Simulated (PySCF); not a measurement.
Positional isomers: naphthalene chloro+silyl. Isolated molecules, 0 K electronic values unless said otherwise. Strings in code marks are SMILES.

The four lowest singlet excitations (Tamm–Dancoff). All values below come from PBE-D3(BJ)/def2-TZVP // PBE0-D4/def2-SVP (PySCF). Excitations are Tamm–Dancoff values on a coarser integration grid. The basis has no diffuse functions, so Rydberg states are missing or too high.

```tsv
state	energy (eV)	wavelength (nm)	oscillator strength
S1	3.89	319	0.012
S2	4.20	295	0.017
S3	4.92	252	0.036
S4	5.12	242	0.000
```

**Question.** Which member gives these states?
A. `[SiH3]c1ccc(Cl)c2ccccc12`
B. `[SiH3]c1cccc2cccc(Cl)c12`
C. `[SiH3]c1ccc2ccc(Cl)cc2c1`
D. `[SiH3]c1cccc2c(Cl)cccc12`

**Answer.** C, `[SiH3]c1ccc2ccc(Cl)cc2c1`
